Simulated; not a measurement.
The numbers below are computed, except where a source is named.
All-electron atom: No+ in [Hg] 5f14 6p5 7s1 6f1 (not the ground configuration). Code: a radial shooting solver on a logarithmic mesh with Libxc functionals. Model: scalar-relativistic Kohn-Sham, PBE, spin-polarised, spherical densities, point nucleus; open shells are filled with parallel spins first (spin-orbit coupling, left out, can overturn this in heavy ions).

X-ray form factor f0, the Fourier transform of the density (f0(0) = 101):

| sin(theta)/lambda (1/angstrom) | f0 (electrons) |
|---|---|
| 0.05 | 99.185 |
| 0.1 | 96.098 |
| 0.15 | 92.149 |
| 0.2 | 87.558 |
| 0.25 | 82.763 |
| 0.3 | 78.017 |
| 0.4 | 69.267 |
| 0.5 | 61.893 |
| 0.6 | 55.835 |
| 0.8 | 46.643 |
| 1 | 40.009 |
| 1.25 | 33.781 |
| 1.5 | 28.775 |
| 2 | 20.998 |

Run time: the run behind this took 0.6 s (wall time) on one thread (processor not recorded).
